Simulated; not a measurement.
Valence configurations of Mc (all share [Rn]). All-electron calculation, Dirac Kohn-Sham, PBEsol, spin-unpolarised, spherical densities, point nucleus; open shells fill j = l - 1/2 first. Program: a radial shooting solver on a logarithmic mesh with Libxc functionals. Energies are relative to 5f14 6d10 7s2 7p3; eigenvalues in eV.

valence                E (eV)  e(5f5/2)  e(5f7/2)  e(6d3/2)  e(6d5/2)  e(7p1/2)
5f14 6d10 7s2 7p3       0.000   -112.13   -104.20   -22.389   -17.506    -7.409
5f14 6d10 7s1.5 7p3.5   7.416   -113.59   -105.67   -23.723   -18.797    -8.249
5f14 6d10 7s1 7p4      15.083   -114.99   -107.07   -24.985   -20.015    -9.029
5f14 6d9 7s2 7p4       16.281   -117.03   -109.10   -26.259   -21.168    -9.399
5f14 6d10 7p5          31.117   -117.65   -109.72   -27.351   -22.295   -10.459
5f14 6d8 7s2 7p5       35.117   -121.83   -113.89   -29.946   -24.649   -11.227
5f14 6d8 7s1 7p6       53.060   -124.40   -116.46   -32.176   -26.796   -12.552
5f14 6d7 7s2 7p6       56.448   -126.59   -118.64   -33.514   -28.012   -12.955
5f13 6d10 7s2 7p4      107.21   -124.48   -116.37   -27.830   -22.449    -9.562
5f12 6d10 7s2 7p5      225.59   -136.91   -128.63   -33.254   -27.379   -11.618

A standard periodic table (an extrapolation for this element) lists [Rn] 5f14 6d10 7s2 7p3 as the ground configuration; this level of theory agrees among the configurations tried. The energies are those of spherical spin-averaged densities, not of single terms.

Time and hardware: 10 timed runs behind this needed 0.31 to 0.33 s of wall time each (median 0.32 s), on one thread (processor not recorded).
